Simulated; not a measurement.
A set of 12 reactions (substitution), with CCSD(T)/CBS values in kJ/mol:

```tsv
reaction	ΔE
`N=C(N)[SiH3]` + `O[SiH3]` → `N=C([SiH3])O[SiH3]` + NH₃	-6.6
`CCC(N)=O` + `CCO` → `CCOC(=O)CC` + NH₃	-18.5
`CCCO` + `COB(O)O` → `COB(O)OC` + `CCO`	56.4
`FCCF` + `O[SiH2]O` → `O[SiH2]OCF` + `CF`	33.2
`FC(F)(F)Cl` + HBr → `FC(F)(Cl)Br` + H–F	31.1
`CCOC=O` + `OC(F)[SiH3]` → `O=COC(F)[SiH3]` + `CCO`	22.4
`S=C[SiH2][SeH]` + `O[SiH](F)[SiH3]` → `F[SiH]([SiH3])OC=S` + `[SiH3][SeH]`	40.9
`C#CC(=O)[SiH3]` + `[AsH3]` → `O=C([SiH3])[AsH2]` + `C#C`	3.8
`CB(N)O[SiH3]` + `CNB(F)S` → `CN(C)B(F)S` + `NBO[SiH3]`	65.5
`CC(C)[Te]B(O)O` + `CBBO` → `CBBOC` + `CC[Te]B(O)O`	57.8
`CC(F)OCF` + `C=C=CO` → `C=C=COC` + `FCOCF`	66.3
`CBC` + `[SiH3]O[SiH2]S` → `CS[SiH2]O[SiH3]` + `BC`	63.2
```

Program: an electronic-structure code. Geometries: PBE0-D4/def2-TZVP. ΔE: electronic, gas phase. CCSD(T)/CBS is the MP2 limit (def2-TZVPP, def2-QZVPP) plus CCSD(T) − MP2 in def2-TZVPP, frozen cores. This one scheme is used for every species. DFT in def2-TZVPP. B3LYP here is the variant with VWN-RPA as its local correlation; programs differ in this. def2 core potentials past Kr. For As, Br, Se, Te outer-core shells are correlated without core-valence functions, which leaves a few kJ/mol of doubt a bond. Scalar relativity is left out up to krypton. One conformer a species, not always the lowest.

(1) Give the mean, mean absolute and largest difference (level minus CCSD(T)/CBS, kJ/mol) for: PBE-D4, r2SCAN-D4, PBE0-D4, B3LYP-D4, ωB97X-V, B2PLYP, PBE, r2SCAN, PBE0, MP2/def2-TZVPP, SCS-MP2/def2-TZVPP, HF/def2-QZVPP, MP2/def2-QZVPP, CCSD/CBS(def2). (Estimate.)

The largest T1 diagnostic in the set is 0.016, for `F[SiH]([SiH3])OC=S` (customary mark 0.02).

CCSD(T)/CBS is a level of theory with its own doubt, and the functionals carry their triple-zeta basis error, so these figures describe this set and don't rank the functionals.

Answers

(1) The calculation gave: 
```tsv
level	mean	mean absolute	largest
PBE-D4	-1.5	4.7	-18.6
r2SCAN-D4	0.4	5.6	-18.8
PBE0-D4	0.7	4.9	-14.3
B3LYP-D4	-2.6	5.8	-14.9
ωB97X-V	-1.0	5.5	15.7
B2PLYP	-0.3	5.1	-11.1
PBE	0.0	6.1	-18.7
r2SCAN	0.8	6.0	-18.5
PBE0	2.1	6.1	-14.3
MP2/def2-TZVPP	0.6	1.9	6.1
SCS-MP2/def2-TZVPP	-0.9	2.8	-5.7
HF/def2-QZVPP	1.3	10.5	41.6
MP2/def2-QZVPP	0.9	2.4	7.5
CCSD/CBS(def2)	1.2	1.5	4.9
```

Wall-clock times of runs on species here (2 to 17 atoms): PBE-D4/def2-TZVPP single point (45 runs), 0.2 to 8.5 s each on 2 to 4 threads, plus one NVIDIA H100 GPU for 4 of the runs; r2SCAN-D4/def2-TZVPP single point (45 runs), 0.5 to 18 s each on 2 to 4 threads, plus one NVIDIA H100 GPU for 4 of the runs; MP2/def2-QZVPP single point (38 runs), 3.4 to 41 s each on 2 to 4 threads, plus one NVIDIA H100 GPU for 4 of the runs; PBE0-D4/def2-TZVP vibrational analysis (33 runs), 1.2 s to 5 min each on 2 to 4 threads, plus one NVIDIA H100 GPU for one of the runs. They ran on various AMD EPYC, Arm Neoverse and Intel Xeon processors (where recorded). Some hosts and some GPUs were shared with other jobs. The program was a development build.
